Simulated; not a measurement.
Relaxations of different proposals for one formula. GeCl3(CH3). Multiplicity 1 throughout.

Method: PBE0/def2-TZVP, restricted as run.

|  | start | first stationary point | final structure | point group | ΔE (kcal/mol) |
|---|---|---|---|---|---|
| A | tetrahedral | minimum | same bonds, tetrahedral | C3v | 0.0 |
| B | seesaw, trans Cl/Cl | minimum | same bonds, tetrahedral | C3v | 0.0 |
| C | square pyramidal with the centre at the apex | first-order saddle (C3v; tetrahedral; against the end: another conformation, Cl–Ge–C–H torsions 0/120° against 60°) | same bonds, tetrahedral | C3v | 0.0 |
| D | trigonal monopyramidal, C at the apex | minimum | same bonds, tetrahedral | C3v | 0.0 |
| E | square planar, trans C/Cl, Cl/Cl | minimum | same bonds, tetrahedral | C3v | 0.0 |
| F | square pyramidal with the centre at the apex | first-order saddle (C3v; tetrahedral; against the end: another conformation, Cl–Ge–C–H torsions 0/120° against 60°) | same bonds, tetrahedral | C3v | 0.0 |
| G | square planar, trans C/Cl, Cl/Cl | minimum | same bonds, tetrahedral | C3v | 0.0 |

A symmetric start tends to keep its symmetry and may stop on a saddle point; such points were followed down their imaginary modes. ΔE is the electronic energy of the final structure above the lowest one found. Bonds are judged by distance (1.2 times the sum of covalent radii, 1.32 for bridging hydrogen, 1.5 where pieces are held stiffly; atoms across a flat four-ring of two O, N, S or halogen bridges, and doubly bridged s-block atoms, are not joined). These are local relaxations, not a global search.
